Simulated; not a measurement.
The astatine anion At-, [Rn], held by a Watson sphere: a shell of charge +1 at radius R that stands for the Madelung well of a crystal (potential energy -1/R inside, -1/r outside, in hartree with lengths in bohr). Method: scalar-relativistic Kohn-Sham, LDA (Slater exchange, Perdew-Wang correlation), spin-polarised, spherical densities, point nucleus; computed with a radial shooting solver on a logarithmic mesh with Libxc functionals. Response by self-consistent Sternheimer equations with the Hartree and adiabatic LDA kernel, the relativistic mass of each level held fixed and spin-orbit coupling left out. The sphere does not respond.

R (bohr),e(5d) (eV),e(6s) (eV),e(6p) (eV),<r> 6p (bohr),sum of <r^2> (bohr^2),X-ray form factor at sin(theta)/lambda = 0.2 1/angstrom,alpha (bohr^3)
3.34,-38.617,-19.024,-6.747,2.714,87.77,71.492,52.10
4.19,-37.928,-18.186,-5.957,2.782,90.84,71.481,62.89
4.38,-37.780,-18.019,-5.789,2.793,91.37,71.482,65.20
6.13,-36.583,-16.748,-4.493,2.850,94.35,71.489,82.42
6.51,-36.369,-16.529,-4.270,2.855,94.68,71.490,85.07

Cost: 5 timed runs behind this needed 0.73 to 0.76 s of wall time each (median 0.74 s), on one thread (processor not recorded).
